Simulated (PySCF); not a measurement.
[PySCF 2.14.0 with density-fitted response routines: NMR shieldings at PBE0/pcSseg-1/GIAO; structure optimised with GFN2-xTB; one averaged value for each set of equivalent atoms; relativity neglected; in vacuum; a single conformation]

δ = σ(ref) − σ, references computed at the same level: 1H (σref 31.72) and 13C (σref 186.93) vs TMS. Shifts are as computed. Against solution values, carbons near 30 ppm lie about +3 ppm off and those near 130 ppm about +5 ppm. Of 1211 compounds with measured shifts, 218 miss one by over three times the rms of a fit or turn the order of signals round; such compounds aren't used in these exercises.

Q: Order these molecules by the shift of their most deshielded carbon-bound hydrogen, lowest δ first.
A. N#C[Si@H](C=O)/C=C\N([SiH3])[SiH3]
B. [SiH3]O[SiH]1OCCCO1
C. C#Cc1cnnn1C(C)C
D. C#Cc1nncnc1C

A: B (4.60 ppm, hydrogen on an sp3 CH2 bonded to O), C (8.05 ppm, hydrogen on an aromatic CH next to a ring nitrogen), D (9.74 ppm, hydrogen on an aromatic CH between two ring heteroatoms), A (12.00 ppm, hydrogen on a carbonyl carbon).

Q: Order these molecules by the shift of their most shielded carbon, lowest δ first.
A. Cc1nnncc1C1CC1
B. [SiH3]O[SiH]1OCCCO1
C. N#C[Si@H](C=O)/C=C\N([SiH3])[SiH3]
D. C#Cc1cnnn1C(C)C

A: A (10.6 ppm, three-membered-ring carbon), D (23.6 ppm, methyl carbon), B (35.5 ppm, sp3 CH2 in a ring), C (83.4 ppm, β carbon of an enol-ether or enamine type C=C).

Q: How many 13C and 1H signals does each give (equivalence by symmetry and fast rotation, but not about amide C–N or C=N bonds)? `C#Cc1cnnn1C(C)C`, `Cc1nnncc1C1CC1`, `C#Cc1nncnc1C`, `N#C[Si@H](C=O)/C=C\N([SiH3])[SiH3]`, `[SiH3]O[SiH]1OCCCO1`

A: C#Cc1cnnn1C(C)C: 6 C, 4 H; Cc1nnncc1C1CC1: 6 C, 5 H; C#Cc1nncnc1C: 6 C, 3 H; N#C[Si@H](C=O)/C=C\N([SiH3])[SiH3]: 4 C, 5 H; [SiH3]O[SiH]1OCCCO1: 2 C, 6 H.

Run times: 5 timed runs behind this (PBE0/pcSseg-1 NMR shielding; inputs of 14 to 20 atoms) took 39 s to 3.5 min of wall time each (median 69 s), on one thread of various Arm Neoverse and Intel Xeon processors (where recorded). Some hosts were shared with other jobs, which can slow a run.
